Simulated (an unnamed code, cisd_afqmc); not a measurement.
Species: AlO, charge 0, doublet. AlO (SMILES [O]=[Al], doublet).
B3LYP-D3(BJ)/def2-TZVP minimum from the unnamed code:
```xyz
2

Al     0.0000     0.0000    -0.6200
O      0.0000     0.0000     1.0074
```
Charge 0, spin multiplicity 2.

Atomisation energy term by term, kcal/mol (programs: unnamed code, cisd_afqmc). UHF or UKS for unpaired electrons; spin-orbit terms are left out. Cores are frozen in correlated methods. Rows without X2C or -DK are non-relativistic. AFQMC is phaseless with a CISD trial state; ± is one standard error, without the phaseless bias. Outlying blocks are dropped, and bars are widened where a walk drifts. Over all cases where full CI ran beside it in this data, AFQMC minus full CI had a median of +0.1 mEh and passed +0.4 mEh in a tenth of the cases. CBS(X,Y): correlation extrapolated as X^-3, Hartree-Fock from the larger set (Q,5: extrapolated as (X+1)exp(-9√X)). A bracket is a step between two methods taken in the basis named. 'core' is core correlation in cc-pwCVTZ (1s frozen past Ne), 'X2C' scalar relativity in cc-pVTZ-DK, both at CCSD(T). Where a partner has so few electrons that a lower coupled-cluster level is exact, that level stands in. The UHF reference of AlO ([O]=[Al], doublet) is spin-contaminated (<S^2> up to 0.06 over the pure value in the sets run). The determinant of AlO ([O]=[Al], doublet) is a saddle point of the SCF energy; a lower one exists, which strains HF and MP2.

```
term                                                basis  kcal/mol
-----------------------  --------------------------------  --------
Hartree-Fock                 CBS(cc-pV(Q+d)Z,cc-pV(5+d)Z)     56.42
CCSD correlation             CBS(cc-pV(Q+d)Z,cc-pV(5+d)Z)     57.25
(T)                          CBS(cc-pV(Q+d)Z,cc-pV(5+d)Z)      6.97
CCSDT(Q) - CCSD(T)                            cc-pV(Q+d)Z      2.97
CCSDTQ - CCSDT(Q)                             cc-pV(D+d)Z     -0.68
core correlation                                cc-pwCVTZ      0.39
scalar relativity                         X2C, cc-pVTZ-DK     -0.32
minus zero-point energy  B3LYP-D3(BJ)/def2-TZVP, harmonic     -1.36
sum: D0                                                       121.6
```

The step beyond CCSD(T) by other levels: CCSDTQ in cc-pV(D+d)Z 2.52; AFQMC/CISD in cc-pV(D+d)Z 0.40 ± 0.26; CCSDT(Q) in cc-pV(D+d)Z 3.21; AFQMC/CISD in cc-pV(T+d)Z 0.73 ± 0.26; CCSDT(Q) in cc-pV(T+d)Z 2.96 kcal/mol.
